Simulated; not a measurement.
Po, configuration [Xe] 4f14 5d9 6s1 6p6 (not the ground configuration). All-electron calculation, scalar-relativistic Kohn-Sham, SCAN, spin-polarised, spherical densities, finite nucleus; open shells are filled with parallel spins first (spin-orbit coupling, left out, can overturn this in heavy ions); meta-GGA in the generalised Kohn-Sham scheme; Fermi nuclear charge, rms radius 5.5628 fm. Program: a radial shooting solver on a logarithmic mesh with Libxc functionals.

Radial electron density D(r) = 4 pi r^2 rho(r):

| r (bohr) | D(r) (e/bohr) | spin D(r) |
|---|---|---|
| 0.0005966 | 6.561 | 0.000790 |
| 0.0006946 | 8.217 | 0.000987 |
| 0.0008086 | 10.26 | 0.00123 |
| 0.0009413 | 12.77 | 0.00152 |
| 0.001096 | 15.83 | 0.00188 |
| 0.001276 | 19.53 | 0.00230 |
| 0.001485 | 23.97 | 0.00280 |
| 0.001729 | 29.25 | 0.00339 |
| 0.002013 | 35.44 | 0.00406 |
| 0.002343 | 42.60 | 0.00481 |
| 0.002728 | 50.73 | 0.00564 |
| 0.003201 | 60.26 | 0.00654 |
| 0.003727 | 70.07 | 0.00740 |
| 0.004339 | 80.30 | 0.00818 |
| 0.005051 | 90.49 | 0.00879 |
| 0.00588 | 100.1 | 0.00914 |
| 0.006845 | 108.3 | 0.00909 |
| 0.007969 | 114.4 | 0.00855 |
| 0.009277 | 117.7 | 0.00748 |
| 0.0108 | 118.0 | 0.00594 |
| 0.01257 | 115.5 | 0.00419 |
| 0.01464 | 111.1 | 0.00271 |
| 0.01704 | 106.6 | 0.00223 |
| 0.01984 | 104.6 | 0.00362 |
| 0.02309 | 107.2 | 0.00774 |
| 0.02688 | 115.7 | 0.0151 |
| 0.0313 | 129.5 | 0.0253 |
| 0.03644 | 145.1 | 0.0373 |
| 0.04242 | 157.1 | 0.0497 |
| 0.04938 | 160.4 | 0.0620 |
| 0.05749 | 153.2 | 0.0760 |
| 0.06692 | 139.5 | 0.0960 |
| 0.07853 | 127.5 | 0.127 |
| 0.09143 | 127.0 | 0.159 |
| 0.1064 | 137.5 | 0.175 |
| 0.1239 | 149.5 | 0.150 |
| 0.1442 | 149.1 | 0.0791 |
| 0.1679 | 130.7 | 0.00556 |
| 0.1955 | 104.4 | 0.00778 |
| 0.2276 | 87.95 | 0.126 |
| 0.2649 | 89.64 | 0.299 |
| 0.3084 | 100.2 | 0.386 |
| 0.3591 | 102.1 | 0.287 |
| 0.418 | 87.16 | 0.0962 |
| 0.4866 | 63.05 | 0.0348 |
| 0.5665 | 43.09 | 0.237 |
| 0.6595 | 32.77 | 0.597 |
| 0.7678 | 28.70 | 0.932 |
| 0.8939 | 25.26 | 1.12 |
| 1.041 | 19.85 | 1.16 |
| 1.211 | 13.81 | 1.18 |
| 1.41 | 9.214 | 1.22 |
| 1.642 | 6.503 | 1.17 |
| 1.927 | 5.021 | 0.955 |
| 2.243 | 4.061 | 0.676 |
| 2.611 | 3.083 | 0.347 |
| 3.04 | 2.082 | 0.103 |
| 3.539 | 1.215 | -0.0171 |
| 4.12 | 0.6019 | -0.0428 |
| 4.796 | 0.2487 | -0.0311 |
| 5.583 | 0.08355 | -0.0148 |
| 6.5 | 0.02242 | -0.00511 |
| 7.567 | 0.004695 | -0.00131 |
| 8.809 | 0.0007469 | -0.000249 |

D(r) has 4 maxima, at r = 0.0101, 0.0478, 0.133, 0.340 bohr, and minima at 0.0198, 0.0851, 0.241 bohr, inside which lie 1.86, 10.92, 30.03 electrons.

Timing: the calculation behind this took 0.47 s on one thread (processor not recorded).
